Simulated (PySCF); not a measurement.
Dipole moment and polarisability of butyl vinyl ether

Compound: butyl vinyl ether, C6H12O.
Atom-mapped SMILES: `[CH2:1]=[CH:2][O:3][CH2:4][CH2:5][CH2:6][CH3:7]` (hydrogens: H8, H9 on C1; H10 on C2; H11, H12 on C4; H13, H14 on C5; H15, H16 on C6; H17, H18, H19 on C7)

Cartesian coordinates in Å at the PBE0-D3(BJ)/def2-SVP level; atoms count from 1:
```
atom  x, y, z in Å
C1     4.3580    0.3371   -0.2405
C2     3.7138   -0.6109    0.4507
O3     2.3938   -0.7469    0.6405
C4     1.5445    0.2118    0.0566
C5     0.1145   -0.1275    0.4090
C6    -0.8886    0.8523   -0.1824
C7    -2.3290    0.5167    0.1690
H8     3.8525    1.1531   -0.7587
H9     5.4462    0.2991   -0.2942
H10    4.2548   -1.4159    0.9581
H11    1.6880    0.2205   -1.0414
H12    1.8104    1.2219    0.4243
H13   -0.1015   -1.1510    0.0584
H14    0.0192   -0.1522    1.5079
H15   -0.6519    1.8734    0.1657
H16   -0.7721    0.8768   -1.2805
H17   -3.0324    1.2387   -0.2724
H18   -2.6060   -0.4850   -0.1966
H19   -2.4855    0.5227    1.2595
```

Level: B3LYP/def2-SVPD (PySCF), static field, nuclei fixed, core orbitals frozen in the response. The polarisability tensor in these axes (au):

```
x   102.21   0.53  -3.27
y     0.53  73.39  -5.77
z    -3.27  -5.77  69.15
```

Question: What are the eigenvalues, a third of the trace, and Δα (Δα² = ½Σ(αi − αj)² over the three pairs)?

Answer: Principal values 64.97, 77.21 and 102.57 au; mean 81.58 au = 12.09 Å³ = 13.45 × 10⁻⁴⁰ C²·m²/J; Δα = 33.22 au (41 % of the mean).

Question: What is the dipole moment, and where does it point?

Answer: (-0.80, 0.66, -0.38) D, 1.11 D in size, pointing from the negative to the positive side. Measured along this direction, the outermost atoms are H10 at the negative end and H17 at the positive end.

Question: Find the Langevin capture rate constant for NH4+ (18.034 u) meeting this molecule (100.089 u), k = 2.342 × 10⁻⁹ cm³/s × √(α in Å³ / reduced mass in u).

Answer: The reduced mass is 15.28 u, so k = 2.08 × 10⁻⁹ cm³/s. The formula leaves out the permanent dipole, which adds to the capture rate.

Question: Orientational against electronic polarisability at 273 K (dilute gas, rigid molecules)?

Answer: In Gaussian units μ²/3kT = 10.85 Å³ against 12.09 Å³, a ratio of 0.90; the Debye molar polarisation (4π/3)N_A(α + μ²/3kT) is 57.9 cm³/mol, leaving out the vibrational part.

Question: What depolarisation ratio follows for Rayleigh scattering of linearly polarised light, taking the static tensor?

Answer: ρ = 3Δα²/(45ᾱ² + 4Δα²) = 3310.3/(299514 + 4413.7) = 0.0109.

Question: Give the principal axes and the span of the nuclei along them.

Answer: Largest value along (0.99, 0.04, -0.10), where the nuclei span 8.39 Å; middle along (-0.09, 0.83, -0.56), 3.60 Å; least along (0.06, 0.56, 0.83), 1.80 Å. The response follows the extents in order.

Question: Refractivity n − 1 of an ideal gas of it at 400 K and 1 atm, from the electronic α?

Answer: N = p/kT = 1.8347 × 10¹⁹ cm⁻³, so n − 1 = 2π × N × 12.09 × 10⁻²⁴ cm³ = 1394 × 10⁻⁶ at long wavelengths, for an ideal gas.

One conformer (not necessarily the lowest) at the PBE0-D3(BJ)/def2-SVP geometry, without solvent, vibrations or thermal averaging.

The run behind these numbers computed excited states and ΔSCF ions as well. Hardware: one thread, Arm Neoverse V2, no GPU, shared host. Cost: 87 s of wall time (grids of density and orbitals included).
